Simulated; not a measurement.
Spin states of GeHCl3, started from a rough parent molecule geometry. Each multiplicity (1, 3) was relaxed separately from this start (or a copy with other small noise):

```xyz
5

Ge    -0.0234    -0.0195     0.1200
Cl    -0.1893     1.9959    -0.5787
Cl     1.8406    -0.7968    -0.4665
Cl    -1.5458    -1.1577    -0.7305
H     -0.0821    -0.0220     1.6557
```

Charge 0. Energies are electronic, without zero-point terms. Runs at multiplicity 5 are not shown (unconverged, doubtful or too high), so this orders the listed states alone. The multiplicity alone is fixed; the spatial state is the one that the search reached.

Problem. Give the order of the spin states from PBE/def2-TZVP (unrestricted).

Solution. Singlet < triplet. The singlet lies lowest; the triplet follows 75.9 kcal/mol above it.

```json
[
 {"state": "singlet", "ΔE (kcal/mol)": "0.0", "<S²>": "0.00", "point group": "C3v", "bonding": "same bonds, tetrahedral", "Hessian": "minimum"},
 {"state": "triplet", "ΔE (kcal/mol)": "75.9", "<S²>": "2.00", "point group": "C3v", "bonding": "same bonds, four-coordinate with largest angles of 117° and 117°", "Hessian": "minimum"}
]
```

- singlet: distances Ge1–Cl2 2.149 Å, Ge1–Cl3 2.149 Å, Ge1–Cl4 2.149 Å, Ge1–H5 1.538 Å; angles at Ge1 109, 109, 109, 110, 110, 110°.
- triplet: distances Ge1–Cl2 2.259 Å, Ge1–Cl3 2.259 Å, Ge1–Cl4 2.259 Å, Ge1–H5 1.709 Å; angles at Ge1 80, 80, 80, 117, 117, 117°.
